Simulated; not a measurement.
Reactions of C$_{3}$H$_{7}$Al (`CC=[CH][AlH2]`).

Calculated with an electronic-structure code (gas phase, PBE0-D4/def2-TZVP geometries, no zero-point term in ΔE). CCSD(T)/CBS is the MP2 limit (def2-TZVPP, def2-QZVPP) plus CCSD(T) − MP2 in def2-TZVPP, frozen cores. This one scheme is used for every species. Double bonds are as drawn, so ΔE can hold a change between cis and trans. Functionals use def2-TZVPP. B3LYP here is the variant with VWN-RPA as its local correlation; programs differ in this. Elements past krypton have def2 core potentials. For In outer-core shells are correlated without core-valence functions, which leaves a few kJ/mol of doubt a bond. One conformer a species, not always the lowest.

```
                                                                    reaction  B3LYP-D4 (kJ/mol)
                          `C/C=[CH]/[AlH2]` + HCl → `[AlH2]/[CH]=C/Cl` + CH₄                  4
           `C/C=[CH]/[AlH2]` + `C=C[SiH2]S` → `C=C[SiH2][S][AlH2]` + propene               -113
                              `C/C=[CH]/[AlH2]` + H₂S → `C/C=C/S` + `[AlH3]`                 54
                        `C/C=[CH]/[AlH2]` + `BCl` → `[AlH2][BH]Cl` + propene                 43
                   `C/C=[CH]/[AlH2]` + `O[Si]O` → `CO[Si]O` + `C=[CH][AlH2]`                 67
                              `C/C=[CH]/[AlH2]` + NH₃ → `C/C=C/N` + `[AlH3]`                 60
                          `C/C=[CH]/[AlH2]` + CH₃SH → `C[S][AlH2]` + propene               -101
                       `C/C=[CH]/[AlH2]` + `N=CO` → `N=C[O][AlH2]` + propene               -111
`C/C=[CH]/[AlH2]` + `[F][In]([F])[SH]` → `C[S][In]([F])[F]` + `C=[CH][AlH2]`                 32
                     `C/C=[CH]/[AlH2]` + `C=CCO` → `C=CC[O][AlH2]` + propene               -128
```

(1) Give the CCSD(T)/CBS values in the same order. (An estimate is asked.)

Largest T1 diagnostic: 0.016, for `[F][In]([F])[SH]`.

## Answers

(1) Computed: 10, -117, 58, 42, 73, 70, -104, -110, 32, -125 kJ/mol.

Wall-clock times of runs on species here (2 to 12 atoms): PBE0-D4/def2-TZVPP single point (25 runs), 0.2 to 4.7 s each; CCSD(T)/def2-QZVPP single point (9 runs), 0.95 s to 9.2 min each; MP2/def2-QZVPP single point (16 runs), 4.8 to 32 s each; PBE0-D4/def2-TZVP vibrational analysis (23 runs), 1.5 s to 3.6 min each. They ran on 2 to 4 threads of various AMD EPYC, Arm Neoverse and Intel Xeon processors (where recorded). Some hosts were shared, and the program was a development build.
